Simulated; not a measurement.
Reactions of `CCC=O`.

Calculated with an electronic-structure code (gas phase, PBE0-D4/def2-TZVP geometries, no zero-point term in ΔE). CCSD(T)/CBS is the MP2 limit (def2-TZVPP, def2-QZVPP) plus CCSD(T) − MP2 in def2-TZVPP, frozen cores. This one scheme is used for every species. DFT in def2-TZVPP. B3LYP here is the variant with VWN-RPA as its local correlation; programs differ in this. Elements past krypton have def2 core potentials. For Br, Sn outer-core shells are correlated without core-valence functions, which leaves a few kJ/mol of doubt a bond. Scalar relativity is left out up to krypton. One conformer a species, not always the lowest.

| reaction | ωB97M-V (kJ/mol) | B3LYP-D4 (kJ/mol) |
| --- | --- | --- |
| `CCC=O` + `[NH2][SnH3]` → `CC[NH][SnH3]` + `C=O` | 70 | 67 |
| `CCC=O` + `C=CC=C` → `C=C/C=C/C` + `CC=O` | -14 | -17 |
| `CCC=O` + H₂ → `CC=O` + CH₄ | -72 | -74 |
| `CCC=O` + `[OH][Al]([F])[F]` → `CC[O][Al]([F])[F]` + `C=O` | 80 | 74 |
| `CCC=O` + `OCO` → `O=COCO` + `CC` | -56 | -58 |
| `CCC=O` + `COCCO` → `COCCOC=O` + `CC` | -51 | -55 |
| `CCC=O` + HCl → `O=CCCl` + CH₄ | 22 | 19 |
| `CCC=O` + `[NH2][Al]([F])[Br]` → `C[NH][Al]([F])[Br]` + `CC=O` | 40 | 36 |

Problem. Give the CCSD(T)/CBS values in the same order. (Estimate.)

Solution. The program gave: 66, -13, -70, 82, -50, -45, 24, 42 kJ/mol.

Largest T1 diagnostic: 0.015, for `C=O`.

Wall-clock times of runs on species here (2 to 15 atoms): PBE0-D4/def2-TZVPP single point (20 runs), 0.05 to 6 s each on 2 to 4 threads, plus one NVIDIA H100 GPU for one of the runs; PBE0-D4/def2-TZVP vibrational analysis (17 runs), 0.15 s to 4.2 min each on 2 to 4 threads. They ran on various AMD EPYC, Arm Neoverse and Intel Xeon processors (where recorded). Some hosts and some GPUs were shared, and the program was a development build.
